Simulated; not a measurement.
Rf1.25+, 102.75 electrons, occupied as [Rn] 5f14 7s2 6d(up 0.75, down 0) (fractional occupations, a model configuration). All-electron calculation, scalar-relativistic Kohn-Sham, PBE, spin-polarised, spherical densities, point nucleus. Program: a radial shooting solver on a logarithmic mesh with Libxc functionals.

Unscreened Slater integrals over Kohn-Sham orbitals (hartree). They are taken over the spin-up orbitals.

F0(6d,6d): 0.38091
F2(6d,6d): 0.19807
F4(6d,6d): 0.13008
F0(6d,7s): 0.33215
G2(6d,7s): 0.13484
F0(6d,5f): 0.48452
F2(6d,5f): 0.13516
F4(6d,5f): 0.066669
G1(6d,5f): 0.061079
G3(6d,5f): 0.048015
G5(6d,5f): 0.036773
F0(6d,6p): 0.45575
F2(6d,6p): 0.20664
G1(6d,6p): 0.22047
G3(6d,6p): 0.13717
F0(7s,7s): 0.30467
F0(7s,5f): 0.38666
G3(7s,5f): 0.019047
F0(7s,6p): 0.37039
G1(7s,6p): 0.042791
F0(5f,5f): 0.96793
F2(5f,5f): 0.48208
F4(5f,5f): 0.31620
F6(5f,5f): 0.23284
F0(5f,6p): 0.71807
F2(5f,6p): 0.30008
G2(5f,6p): 0.17636
G4(5f,6p): 0.13282
F0(6p,6p): 0.62017
F2(6p,6p): 0.33881

Derived for the open shells (J is the average intra-shell exchange parameter used in DFT+U). 6d: Racah B = F2/49 - 5 F4/441 = 0.002567 hartree, C = 35 F4/441 = 0.01032 hartree, C/B = 4.02, F4/F2 = 0.657, J = (F2 + F4)/14 = 0.02344 hartree.

Cost: the run behind this needed 0.53 s of wall time on one thread (processor not recorded).
